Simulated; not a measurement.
U XXXVIII, 55 electrons, occupied as [Kr] 4d10 4f9. Method: scalar-relativistic Kohn-Sham, BLYP, spin-polarised, spherical densities, finite nucleus; open shells are filled with parallel spins first (spin-orbit coupling, left out, can overturn this in heavy ions); Fermi nuclear charge, rms radius 5.8571 fm; computed with a radial shooting solver on a logarithmic mesh with Libxc functionals. Some entries of the table are withheld. Estimate them.

orbital  occ.  eigenvalue (hartree)  r(max) (bohr)
1s down     1             -4309.912       0.008131
1s up       1             -4309.911       0.008131
2s up       1             -845.8517        0.04831
2s down     1             -845.8417        0.04831
2p up       3             -711.6226        0.04126
2p down     3             -711.6136        0.04126
3s up       1             -249.5429         0.1366
3s down     1             -249.2835         0.1365
3p up       3             -212.1891         0.1392
3p down     3             -211.9149         0.1392
3d up       5             -179.8241         0.1137
3d down     5             -179.6117         0.1137
4s up       1             -96.66063         0.3001
4s down     1             -96.28379         0.3002
4p up       3             -83.96182         0.3187
4p down     3             -83.61172         0.3189
4d up       5                   (1)         0.3183
4d down     5                   (2)         0.3186
4f up       7             -58.70456            (3)
4f down     2             -58.30341            (4)
5s up       0             -49.75473         0.5766
5s down     0             -49.57584         0.5777
5p up       0             -44.72262         0.6194
5p down     0             -44.56910         0.6208

Answer. 
(1) 4d up eigenvalue (hartree): -71.42900
(2) 4d down eigenvalue (hartree): -71.08201
(3) 4f up r(max) (bohr): 0.2695
(4) 4f down r(max) (bohr): 0.2700

Timing: the run behind this took 0.24 s (wall time) on one thread (processor not recorded).
